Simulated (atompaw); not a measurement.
# Pseudopotential generation for H (Z = 1): PAW (atompaw), PBE, scalar-relativistic.

```
Element                 : H
Generator               : atompaw 4.2.0.5
Type                    : PAW
Functional              : PBE
Relativity              : scalar-relativistic
Frozen core             : none
Valence charge          : 1
Reference configuration : 1s1
Partial waves           : 1s (bound): rc 0.95 bohr; 1s channel at 0.3 Ry: rc 1.00 bohr; 2p channel at 0.4 Ry: rc 1.00 bohr; 2p channel at 2.5 Ry: rc 1.00 bohr
Local potential         : bessel scheme, radius 0.95 bohr
Core correction         : none
Augmentation charge     : sinc compensation charge, radius 0.75 bohr; PAW radius 1.00 bohr; waves and projectors: modrrkj vanderbiltortho
```

Q: Does the generator finish with these settings?

A: No. atompaw 4.2.0.5 stopped with "atompaw: The overlap operator has at least one negative eigenvalue!": the overlap operator built from these waves and projectors is not positive definite.

Run time: the atompaw run behind this lasted 0.22 s of wall time on one thread (processor not recorded).
